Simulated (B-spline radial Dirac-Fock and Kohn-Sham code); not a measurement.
## Magnetic form factor of the 5f shell of Es

System: atomic einsteinium in the configuration 1s2 2s2 2p6 3s2 3p6 3d10 4s2 4p6 4d10 4f14 5s2 5p6 5d10 5f11 6s2 6p6 7s1 7p1 (not the ground configuration).

These are calculated numbers from a radial B-spline solver; the model is configuration-average Dirac-Fock orbitals. ⟨j_K⟩ is the integral of the 5f radial density with the spherical Bessel function j_K(4πsr), s = sin θ/λ.

```
s (Å⁻¹)     ⟨j0⟩     ⟨j2⟩    ⟨j4⟩    ⟨j6⟩
      0   1.0000   0.0000  0.0000  0.0000
   0.05   0.9714   0.0113  0.0001  0.0000
    0.1   0.8919   0.0418  0.0010  0.0000
   0.15   0.7771   0.0830  0.0043  0.0002
    0.2   0.6455   0.1254  0.0110  0.0009
   0.25   0.5127   0.1620  0.0211  0.0024
    0.3   0.3897   0.1888  0.0337  0.0050
   0.35   0.2825   0.2046  0.0476  0.0088
    0.4   0.1938   0.2100  0.0615  0.0136
   0.45   0.1236   0.2064  0.0743  0.0193
    0.5   0.0703   0.1959  0.0853  0.0255
    0.6   0.0059   0.1616  0.1002  0.0382
    0.7  -0.0187   0.1207  0.1052  0.0496
    0.8  -0.0205   0.0819  0.1015  0.0582
    0.9  -0.0117   0.0499  0.0918  0.0634
      1   0.0002   0.0262  0.0785  0.0651
    1.1   0.0110   0.0103  0.0638  0.0638
    1.2   0.0189   0.0010  0.0494  0.0601
    1.4   0.0254  -0.0042  0.0252  0.0481
    1.6   0.0228  -0.0005  0.0095  0.0342
```

Radial moments of the shell: ⟨r²⟩ = 1.583, ⟨r⁴⟩ = 5.685, ⟨r⁶⟩ = 44.59 in powers of bohr.
